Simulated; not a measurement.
Question: Charge is removed step by step from the 3p down level of Ca2+, starting from [Ne] 3s2 3p(up 3, down 3). Calculated with a radial shooting solver on a logarithmic mesh with Libxc functionals: non-relativistic Kohn-Sham, PBE, spin-polarised, spherical densities, point nucleus. At the starting occupation the eigenvalue is -43.057 eV. Estimate the energy to remove one whole electron from this level, the eigenvalue at the end, and how far E(n) bends from a straight line.

Answer: Delta-SCF 50.909 eV; final eigenvalue -58.913 eV; the deviation from the straight line is -1.983 eV at 0.5 electron removed, the largest on the grid computed. Slater's transition state (half an electron removed) gives 50.871 eV. Integrating minus the eigenvalue over the occupation (Janak's theorem) gives 50.909 eV. The mean slope of the eigenvalue, de/dn, is 15.9 eV per electron. Ionisation energy of Ca2+ in the NIST Atomic Spectra Database: 50.913 eV (measured).

Cost: 9 timed runs behind this needed 0.1 to 0.11 s of wall time each (median 0.1 s), on one thread (processor not recorded).
